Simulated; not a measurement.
Computed with an electronic-structure code on PBE0-D4/def2-TZVP structures; ΔE is electronic, products minus reactants. CBS: MP2 limit from def2 TZ/QZ plus the TZ coupled-cluster correction, frozen cores. DFT in def2-TZVPP. B3LYP here is the variant with VWN-RPA as its local correlation; programs differ in this. For Se outer-core shells are correlated without core-valence functions, which leaves a few kJ/mol of doubt a bond. Scalar relativity is left out up to krypton. One conformer a species, not always the lowest.

`[SiH3]CC[SeH]` + `NC[SiH3]` → `NC([SiH3])[SeH]` + `CC[SiH3]`  (formal exchange of groups at the Se–C bond)

`[SiH3]CC[SeH]`:

Cartesian coordinates in Å:
```
Si 0.158 1.494 1.000
C 0.323 -0.279 0.385
C -0.200 -0.457 -1.026
Se 0.012 -2.268 -1.752
H -1.272 1.908 1.000
H 0.692 1.617 2.382
H 0.911 2.417 0.108
H 1.375 -0.575 0.441
H -0.216 -0.933 1.077
H -1.254 -0.191 -1.109
H 0.348 0.166 -1.737
H -0.876 -2.901 -0.768
```

`NC[SiH3]`:

```xyz
10

N    -0.521   -0.828   -1.155
C     0.504   -0.469   -0.182
Si   -0.024    1.063    0.779
H    -1.388   -1.070   -0.693
H    -0.241   -1.632   -1.704
H     1.423   -0.210   -0.717
H     0.775   -1.269    0.526
H    -1.358    0.822    1.398
H    -0.123    2.245   -0.115
H     0.955    1.347    1.864
```

`NC([SiH3])[SeH]`:

Z-matrix (Å, degrees):
```
C
Si 1 1.890
Se 1 1.979 2 110.7
N 1 1.453 2 114.6 3 -119.6
H 1 1.092 2 111.0 3 117.9
H 2 1.486 1 107.9 3 65.1
H 2 1.488 1 112.4 3 -56.1
H 2 1.491 1 108.8 3 -177.1
H 3 1.471 1 96.1 2 31.8
H 4 1.013 1 111.7 2 44.8
H 4 1.012 1 111.1 2 -76.7
```

`CC[SiH3]`:

```xyz
11

C     1.271   -0.419    0.476
C    -0.148    0.099    0.691
Si   -1.106    0.331   -0.906
H     1.802   -0.543    1.424
H     1.857    0.268   -0.140
H     1.270   -1.388   -0.029
H    -0.130    1.058    1.220
H    -0.714   -0.588    1.330
H    -1.213   -0.961   -1.639
H    -0.409    1.306   -1.791
H    -2.480    0.837   -0.637
```

```json
{"level": "PBE-D4", "ΔE (kJ/mol)": "-3.7", "difference from CCSD(T)/CBS": "-3.7"}
{"level": "r2SCAN-D4", "ΔE (kJ/mol)": "-1.8", "difference from CCSD(T)/CBS": "-1.8"}
{"level": "PBE0-D4", "ΔE (kJ/mol)": "-0.8", "difference from CCSD(T)/CBS": "-0.8"}
{"level": "B3LYP-D4", "ΔE (kJ/mol)": "-1.5", "difference from CCSD(T)/CBS": "-1.5"}
{"level": "ωB97X-V", "ΔE (kJ/mol)": "1.5", "difference from CCSD(T)/CBS": "1.5"}
{"level": "ωB97M-V", "ΔE (kJ/mol)": "0.2", "difference from CCSD(T)/CBS": "0.2"}
{"level": "B2PLYP", "ΔE (kJ/mol)": "1.3", "difference from CCSD(T)/CBS": "1.3"}
{"level": "PBE", "ΔE (kJ/mol)": "-1.3", "difference from CCSD(T)/CBS": "-1.3"}
{"level": "r2SCAN", "ΔE (kJ/mol)": "-1.5", "difference from CCSD(T)/CBS": "-1.5"}
{"level": "PBE0", "ΔE (kJ/mol)": "1.2", "difference from CCSD(T)/CBS": "1.2"}
{"level": "B3LYP", "ΔE (kJ/mol)": "2.5", "difference from CCSD(T)/CBS": "2.5"}
{"level": "HF/def2-TZVPP", "ΔE (kJ/mol)": "8.5", "difference from CCSD(T)/CBS": "8.5"}
{"level": "MP2/def2-TZVPP", "ΔE (kJ/mol)": "-0.3", "difference from CCSD(T)/CBS": "-0.3"}
{"level": "SCS-MP2/def2-TZVPP", "ΔE (kJ/mol)": "1.3", "difference from CCSD(T)/CBS": "1.3"}
{"level": "CCSD/def2-TZVPP", "ΔE (kJ/mol)": "2.6", "difference from CCSD(T)/CBS": "2.6"}
{"level": "CCSD(T)/def2-TZVPP", "ΔE (kJ/mol)": "0.7", "difference from CCSD(T)/CBS": "0.7"}
{"level": "HF/def2-QZVPP", "ΔE (kJ/mol)": "8.9", "difference from CCSD(T)/CBS": "8.9"}
{"level": "MP2/def2-QZVPP", "ΔE (kJ/mol)": "-0.6", "difference from CCSD(T)/CBS": "-0.6"}
{"level": "SCS-MP2/def2-QZVPP", "ΔE (kJ/mol)": "1.2", "difference from CCSD(T)/CBS": "1.2"}
{"level": "HF/CBS(def2)", "ΔE (kJ/mol)": "9.0", "difference from CCSD(T)/CBS": "9.0"}
{"level": "MP2/CBS(def2)", "ΔE (kJ/mol)": "-1.0", "difference from CCSD(T)/CBS": "-1.0"}
{"level": "CCSD/CBS(def2)", "ΔE (kJ/mol)": "1.9", "difference from CCSD(T)/CBS": "1.9"}
{"level": "CCSD(T)/CBS", "ΔE (kJ/mol)": "0.0", "difference from CCSD(T)/CBS": "0"}
```

Largest T1 diagnostic among the species: 0.010.

In def2-TZVPP, CCSD(T) changes the Hartree–Fock value by −7.9 kJ/mol (the triples alone add −1.9 kJ/mol) and MP2 changes it by −8.8 kJ/mol. The D4 term adds −4.1 kJ/mol with B3LYP and −2.0 kJ/mol with PBE0; it sums over pairs of atoms, weighted by their polarisabilities, and B3LYP, whose exchange is more repulsive, gets the larger term.

CCSD(T)/CBS has its own doubt, a few kJ/mol and more with outer-core shells, so smaller differences from it don't rank the levels.

Wall times of runs on species here (10 to 12 atoms): PBE-D4/def2-TZVPP single point (4 runs), 2 to 3 s each on 2 to 4 threads; B3LYP-D4/def2-TZVPP single point (4 runs), 3.2 to 5.5 s each on 2 to 4 threads; B97M-V/def2-TZVPP single point (2 runs), 7.5 to 8 s each on 2 threads; wB97M-V/def2-TZVPP single point (4 runs), 9 to 14 s each on 2 to 4 threads; MP2/def2-QZVPP single point (4 runs), 14 to 29 s each on 2 to 4 threads; CCSD(T)/def2-TZVPP single point (4 runs), 38 s to 3.7 min each on 2 to 4 threads. They ran on Arm Neoverse V1 or Arm Neoverse V2 (where recorded). Some hosts were shared, so the times are rough. The program was a development build.
